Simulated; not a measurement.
The same redistribution along the group F, Cl, Br.

Program: an electronic-structure code. Geometries: PBE0-D4/def2-TZVP. ΔE: electronic, gas phase. CCSD(T)/CBS adds triple-zeta CCSD(T) − MP2 to the extrapolated MP2 energy (def2 sets, frozen cores). Functionals use def2-TZVPP. For Br outer-core shells are correlated without core-valence functions, which leaves a few kJ/mol of doubt a bond. Scalar relativity is left out up to krypton. One conformer a species, not always the lowest. Close contacts that the SMILES don't draw, and that count in the energies: Cl···B 2.22 Å in `B[SiH2]CCl`.

```tsv
reaction	PBE-D4 (kJ/mol)
`F[SiH2][NH][AlH2]` + `B[SiH2]C[SiH3]` → `[AlH2][NH][SiH2][SiH3]` + `B[SiH2]CF`	243
`[AlH2][NH][SiH2]Cl` + `B[SiH2]C[SiH3]` → `[AlH2][NH][SiH2][SiH3]` + `B[SiH2]CCl`	156
`[AlH2][NH][SiH2]Br` + `B[SiH2]C[SiH3]` → `[AlH2][NH][SiH2][SiH3]` + `B[SiH2]CBr`	158
```

(1) Give the CCSD(T)/CBS values in the same order. (Estimate.)

Largest T1 diagnostic: 0.013, for `[AlH2][NH][SiH2][SiH3]`.

Results:

(1) The program gave: 279, 192, 177 kJ/mol.

Wall times of runs on species here (9 to 13 atoms): PBE-D4/def2-TZVPP single point (8 runs), 1.9 to 3.6 s each; PBE0-D4/def2-TZVP vibrational analysis (5 runs), 1.7 to 2.9 min each. They ran on 2 to 4 threads of Arm Neoverse V1 or Arm Neoverse V2 (where recorded). Some hosts were shared, and the program was a development build.
